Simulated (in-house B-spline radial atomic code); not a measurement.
**The actinium ion Ac⁷⁺: [Xe] (4f5/2)6 (4f7/2)7 5d10 6s2 (6p1/2)2 (9g7/2)1 (an excited or competing configuration)**

All numbers are computed (Dirac-Hartree-Fock, average of the jj configuration; Fermi nucleus of rms radius 5.66974 fm) with a radial B-spline atomic code at the basis-set limit, not measured.

Z_r = [3n² - l(l+1)]/(2<r>); Z_e = n√(-2ε); the last column is Slater's effective charge. Values are occupation-weighted means over j. An effective charge above Z reflects the relativistic contraction of the inner shells.

```csv
shell,electrons,ε (eV),<r> (bohr),Z_r,Z_e,Slater
1s,2,-107640,0.01433,104.66,88.94,88.70
2s,2,-20132,0.05943,100.95,76.93,84.85
2p,6,-17198,0.05492,91.04,71.11,84.85
3s,2,-5194.2,0.1544,87.42,58.62,77.75
3p,6,-4347.2,0.1572,79.50,53.62,77.75
3d,10,-3454.1,0.1443,72.77,47.80,67.85
4s,2,-1422.2,0.3364,71.35,40.90,61.25
4p,6,-1135.7,0.3582,64.22,36.55,61.25
4d,10,-797.73,0.374,56.15,30.63,49.85
4f,13,-451.06,0.3734,48.20,23.03,38.80
5s,2,-397.23,0.7099,52.82,27.02,32.20
5p,6,-304.98,0.789,46.26,23.67,32.20
5d,10,-190.88,0.9238,37.35,18.73,18.85
6s,2,-133.38,1.473,36.66,18.79,13.65
6p,2,-114.32,1.591,33.31,17.39,13.65
9g,1,-11.206,13.22,8.44,8.17,-
```

The least bound orbital is 9g7/2 at -11.21 eV, and it is also the most diffuse (<r> = 13.22 bohr). The part-filled 4f shell lies below the filled 6s shell in orbital energy.

For the 1s electron the small component carries 11.8 % of the norm, the zero-frequency Breit interaction raises the level by 455.2 eV, self-energy by 306.4 eV, and vacuum polarisation lowers it by 72.86 eV.

Run time: the run behind this took 1.8 s on one thread (processor not recorded).
